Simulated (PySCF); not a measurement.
An unknown gives this computed stick spectrum. Computed with TDDFT CAM-B3LYP/def2-SVPD, vertical, gas phase, core orbitals frozen in the response (PySCF 2.14.0, density-fitted response routines). Geometries: PBE0-D3(BJ)/def2-SVP, one conformer each.

```
state  ν̃ (cm⁻¹)       f  main configurations (H = HOMO, L = LUMO)
   S1      50000   0.139                    H→L (66%), H→L+1 (29%)
   S2      52300  0.0027       H→L+1 (54%), H→L (19%), H→L+2 (19%)
   S3      54980  0.0045   H-1→L (26%), H→L+2 (22%), H-1→L+1 (14%)
   S4      56980   0.032     H→L+3 (48%), H→L+2 (16%), H-1→L (11%)
   S5      58440   0.036     H→L+2 (32%), H→L+3 (20%), H→L+6 (11%)
   S6      61040   0.040    H→L+4 (44%), H-1→L+1 (10%), H→L+8 (8%)
   S7      61940   0.083     H-1→L (20%), H→L+8 (18%), H→L+3 (12%)
   S8      62990  0.0076   H→L+6 (33%), H-1→L+1 (22%), H→L+5 (20%)
   S9      63180  0.0047   H→L+8 (23%), H-1→L+1 (20%), H→L+7 (15%)
  S10      64490   0.149   H→L+5 (34%), H→L+6 (12%), H-1→L+2 (12%)
```

Triplets computed (Tamm–Dancoff): 4.04, 5.25, 6.24, 6.42 eV.

Question: Which candidate is it?
A. `CCCC1=COC=C1`
B. `O=C1C=CC=CC1=O`
C. `CCCC#CC(=O)OC`
D. `CCCCOC=O`

Answer: A. Its S1, at 6.20 eV, is the highest among the candidates; the nearest of the others has S1 at 5.89 eV. S1 is HOMO→LUMO (66%), HOMO→LUMO+1 (29%). Löwdin shares by element: HOMO carbon 81% or more (atoms not listed hold the other 19%); LUMO carbon 37% or more, oxygen 14% (atoms not listed hold the other 49%). At the same level the other candidates give, for their lowest levels:
- `CCCC#CC(=O)OC`: 4.99 eV (f 0.000); 5.86 eV (f 0.001); 5.94 eV (f 0.122); 6.79 eV (f 0.000); 7.39 eV (f 0.129); HOMO -9.22, LUMO 0.09 eV
- `O=C1C=CC=CC1=O`: 2.10 eV (f 0.000); 3.36 eV (f 0.054); 3.45 eV (f 0.000); 5.78 eV (f 0.001); 6.04 eV (f 0.095); T1 1.64 eV; HOMO -8.96, LUMO -2.76 eV
- `CCCCOC=O`: 5.89 eV (f 0.002); 8.07 eV (f 0.086); 8.32 eV (f 0.105); 8.67 eV (f 0.000); 8.71 eV (f 0.009); T1 5.33 eV; HOMO -9.84, LUMO 1.17 eV

Shape of the structure used: `[CH3:1][CH2:2][CH2:3][c:4]1[cH:5][cH:6][o:7][cH:8]1`: C1–C2–C3–C4 -62°, C2–C3–C4–C5 -64°.

Timing: 4 timed runs behind this (TDDFT CAM-B3LYP/def2-SVPD; inputs of 12 to 19 atoms) took 1.9 to 4.6 min of wall time each, on one thread (processor not recorded).
